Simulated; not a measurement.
Consider the formal exchange of groups at the Sn–N bond: `[NH2][Sn]([F])([F])[Cl]` + CH₄ → `[CH3][Sn]([F])([F])[Cl]` + NH₃.

Calculated with an electronic-structure code (gas phase, PBE0-D4/def2-TZVP geometries, no zero-point term in ΔE). CBS: MP2 limit from def2 TZ/QZ plus the TZ coupled-cluster correction, frozen cores. This one scheme is used for every species. DFT in def2-TZVPP. def2 core potentials past Kr. For Sn outer-core shells are correlated without core-valence functions, which leaves a few kJ/mol of doubt a bond. One conformer a species, not always the lowest.

`[NH2][Sn]([F])([F])[Cl]`:

Z-matrix (Å, degrees):
```
Sn
F 1 1.892
F 1 1.901 2 102.3
N 1 1.985 2 109.9 3 120.9
Cl 1 2.283 2 108.5 3 -115.3
H 4 1.013 1 112.2 2 152.0
H 4 1.013 1 112.8 2 -84.8
```

CH₄:

Cartesian coordinates in Å:
```
C 0.000 0.000 0.000
H -0.316 -0.819 -0.645
H -0.751 0.790 -0.022
H 0.953 0.394 -0.353
H 0.114 -0.365 1.021
```

`[CH3][Sn]([F])([F])[Cl]`:

```xyz
8

C     1.117    0.208   -0.471
Sn   -0.801   -0.168    0.315
F    -2.164    0.165   -0.970
F    -1.038   -2.008    0.737
Cl   -1.406    0.998    2.196
H     1.254   -0.425   -1.346
H     1.180    1.259   -0.749
H     1.858   -0.029    0.289
```

NH₃:

Cartesian coordinates in Å:
```
N 0.275 0.001 -0.060
H -0.135 -0.914 -0.198
H 0.099 0.264 0.902
H -0.239 0.649 -0.644
```

| level | ΔE (kJ/mol) |
| --- | --- |
| ωB97M-V | 0.5 |
| PBE-QIDH | 0.1 |
| PBE0 | -1.5 |
| SCS-MP2/def2-QZVPP | 2.2 |

Question: What does CCSD(T)/CBS give? (Best estimate.)

Answer: Computed: -0.3 kJ/mol. The listed levels differ from it by 0.8, 0.4, -1.2, 2.5 kJ/mol.

Largest T1 diagnostic among the species: 0.013.

Leaving LDA and LC-ωPBE aside and taking each functional with its dispersion term where it has one, the values, not all of them listed here, spread over 7.3 kJ/mol, from PBE0-D4 to B97M-V. In def2-TZVPP, CCSD(T) changes the Hartree–Fock value by −5.3 kJ/mol (the triples alone add +0.5 kJ/mol) and MP2 changes it by −6.1 kJ/mol.

CCSD(T)/CBS has its own doubt, a few kJ/mol and more with outer-core shells, so smaller differences from it don't rank the levels.

Wall-clock times of runs on species here (4 to 8 atoms): PBE0-D4/def2-TZVPP single point (4 runs), 0.25 to 4.1 s each on 2 to 4 threads; B97M-V/def2-TZVPP single point (4 runs), 1 to 10 s each on 2 to 4 threads; PBE0-D4/def2-TZVP relaxation (4 runs), 0.85 to 41 s each on 2 to 4 threads, plus one NVIDIA H100 GPU for one of the runs; PBE0-D4/def2-TZVP vibrational analysis (3 runs), 1.7 to 83 s each on 2 to 4 threads. They ran on AMD EPYC 7R13 or Arm Neoverse V2 (where recorded). Some hosts and some GPUs were shared, and the program was a development build.
